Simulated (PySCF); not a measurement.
(Me2In-mu-CCH)2, C₈H₁₄In₂.
Bonds: In1–C2, In1–C3, In1–C4, In1–C9, C4–C5, C4–In6, In6–C7, In6–C8, In6–C9, C9–C10. Hydrogens: H11, H12, H13 on C2; H14, H15, H16 on C3; H17 on C5; H18, H19, H20 on C7; H21, H22, H23 on C8; H24 on C10.

Computed by this run: PySCF 2.14.0, PBE0-D3(BJ)/def2-SVP geometry optimisation, gas phase, def2 core potentials past Kr; density fitting, grid level 1; the optimiser is geomeTRIC in internal coordinates, started from a GFN2-xTB structure with every atom displaced at random (about 0.03 Å).

At the end of the run (lengths in Å): In1–C3 2.152, C4–In6 2.325, C8–H21 1.099, C4–C5 1.229, In1–C9 2.332, In6–C7 2.153, In1–C4 2.350, In1–C4–C5 131.2°, C5–C4–In6 140.3°, In6–C9–C10 134.9°, C2–In1–C4 103.8°, C2–In1–C4–C5 75°, C2–In1–C9–In6 104°, In1–C4–In6–C7 104°.

Question: These geometries were met on the way; a selection of coordinates is given. Order them by energy above the end point, lowest first.
A. In1–C3 2.154, C4–In6 2.265, C8–H21 1.094, C4–C5 1.202, In1–C9 2.294, In6–C7 2.155, In1–C4 2.331, In1–C4–C5 125.8°, C5–C4–In6 145.9°, In6–C9–C10 139.0°, C2–In1–C4 107.8°, C2–In1–C4–C5 85°, C2–In1–C9–In6 108°, In1–C4–In6–C7 104°
B. In1–C3 2.154, C4–In6 2.313, C8–H21 1.099, C4–C5 1.229, In1–C9 2.336, In6–C7 2.154, In1–C4 2.365, In1–C4–C5 125.1°, C5–C4–In6 145.4°, In6–C9–C10 136.5°, C2–In1–C4 103.0°, C2–In1–C4–C5 79°, C2–In1–C9–In6 103°, In1–C4–In6–C7 103°
C. In1–C3 2.325, C4–In6 2.197, C8–H21 0.996, C4–C5 1.329, In1–C9 2.243, In6–C7 2.241, In1–C4 2.265, In1–C4–C5 124.7°, C5–C4–In6 146.4°, In6–C9–C10 139.9°, C2–In1–C4 108.1°, C2–In1–C4–C5 87°, C2–In1–C9–In6 109°, In1–C4–In6–C7 104°
D. In1–C3 2.158, C4–In6 2.290, C8–H21 1.102, C4–C5 1.239, In1–C9 2.313, In6–C7 2.160, In1–C4 2.363, In1–C4–C5 126.1°, C5–C4–In6 145.7°, In6–C9–C10 138.4°, C2–In1–C4 107.2°, C2–In1–C4–C5 85°, C2–In1–C9–In6 108°, In1–C4–In6–C7 104°
E. In1–C3 2.145, C4–In6 2.306, C8–H21 1.100, C4–C5 1.228, In1–C9 2.329, In6–C7 2.155, In1–C4 2.382, In1–C4–C5 125.6°, C5–C4–In6 145.5°, In6–C9–C10 137.3°, C2–In1–C4 105.8°, C2–In1–C4–C5 83°, C2–In1–C9–In6 106°, In1–C4–In6–C7 104°

Answer: B (0.005 eV), E (0.020 eV), D (0.057 eV), A (0.142 eV), C (1.521 eV).

| step | E above end (eV) | rms distance from the end, all atoms (Å) | largest force (eV/Å) | rms shift of all bonds from the end (Å) |
| --- | --- | --- | --- | --- |
| 7 | 0.005 | 0.067 | 0.081 | 0.004 |
| 4 | 0.020 | 0.143 | 0.172 | 0.008 |
| 2 | 0.057 | 0.184 | 1.032 | 0.009 |
| 1 | 0.142 | 0.201 | 3.034 | 0.016 |
| 0 | 1.521 | 0.230 | 10.163 | 0.070 |

Rows stand in the order of the answer.

Timing: the PBE0-D3(BJ)/def2-SVP geometry optimisation behind this (24 atoms in its input) needed 3.6 min of wall time on 2 threads of AMD EPYC 9R45, with a peak memory of 1.7 GiB. The host was shared with other jobs, which can slow a run.
